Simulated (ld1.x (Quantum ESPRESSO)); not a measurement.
Scattering properties, TM potential for Fr

ld1.x (Quantum ESPRESSO) 7.5 input, shortened:

```
&input
   title='Fr', zed=87., rel=2, dft='REVPBE', iswitch=3,
   config='[Rn] 6d-2 7s1 7p0', rel_dist='average'
 /
 &inputp
   pseudotype=2, tm=.true., lloc=-1, rcloc=3.10,
   nlcc=.false.
 /
3
7S  1  0   1.00   0.00  3.80  3.80  0.0
6P  2  1   6.00   0.00  2.85  2.85  0.0
6D  3  2  -2.00   0.25  4.10  4.10  0.0
 &test
   configts(1)='6p6 7s1 7p0'
 /
```

Open shells are filled in proportion to 2j + 1 (rel_dist='average').

The phase is arctan(r·u′/u) with u = r·R(r), unwrapped; energies in Ry, scanned from -3 to 5 Ry. A pole is an energy at which the radial function vanishes at the test radius. The pseudo phase is shifted by a multiple of π to meet the all-electron one at the reference energy, and phase errors are pseudo minus all-electron; the curves can meet again beyond the range given. Levels narrower than the energy grid can be missing from the lists of poles.

```csv
channel,radius (bohr),reference energy (Ry),"poles, all-electron","poles, pseudo",unbroken range about the reference energy with phases within 0.05 rad,phase error 1 Ry above the reference energy (rad)
s,4.44,-0.15,"-2.06, 0.78, 4.17","-1.53, 0.67, 2.36",-1.5 to 0.9,-0.044
p1/2,4.44,-1.14,"-1.11, 1.35, 4.89","-1.13, -1.07, 2.17",-1.1 to -1.1,-3.002
p3/2,4.44,-0.81,"-0.75, 1.69","-0.75, 1.70",below 3.0,+0.005
d3/2,4.44,0.25,"0.45, 2.94","0.44, 2.73",below 1.2,-0.051
d5/2,4.44,0.25,"0.49, 3.04","0.49, 2.78",below 1.3,-0.040
```

Note: ghost states, extra bound levels that the all-electron valence spectrum of the same l lacks: s at -20.8 eV, p1/2 at -15.0 eV. A true bound ghost makes a file unfit for plane-wave use.

Phases in the p3/2 channel:

| E (Ry) | all-electron | pseudo |
| --- | --- | --- |
| -3.00 | 1.434 | 1.434 |
| -2.76 | 1.427 | 1.427 |
| -2.52 | 1.420 | 1.420 |
| -2.28 | 1.411 | 1.411 |
| -2.04 | 1.399 | 1.399 |
| -1.80 | 1.384 | 1.385 |
| -1.56 | 1.364 | 1.364 |
| -1.32 | 1.332 | 1.332 |
| -1.08 | 1.256 | 1.256 |
| -0.84 | -0.727 | -0.727 |
| -0.60 | -1.726 | -1.726 |
| -0.36 | -1.824 | -1.824 |
| -0.12 | -1.926 | -1.925 |
| 0.12 | -2.118 | -2.115 |
| 0.36 | -2.696 | -2.682 |
| 0.60 | -3.905 | -3.890 |
| 0.84 | -4.384 | -4.379 |
| 1.08 | -4.550 | -4.547 |
| 1.32 | -4.634 | -4.633 |
| 1.56 | -4.689 | -4.687 |
| 1.80 | -4.731 | -4.730 |
| 2.04 | -4.768 | -4.768 |
| 2.28 | -4.808 | -4.808 |
| 2.52 | -4.856 | -4.859 |
| 2.76 | -4.929 | -4.938 |
| 3.00 | -5.074 | -5.108 |
| 3.24 | -5.536 | -5.766 |
| 3.48 | -6.950 | -7.203 |
| 3.72 | -7.492 | -7.572 |
| 3.96 | -7.648 | -7.692 |
| 4.20 | -7.721 | -7.753 |
| 4.44 | -7.764 | -7.792 |
| 4.68 | -7.795 | -7.821 |
| 4.92 | -7.818 | -7.846 |

Cost: the run behind this took 3.8 s of wall time on one thread (processor not recorded).
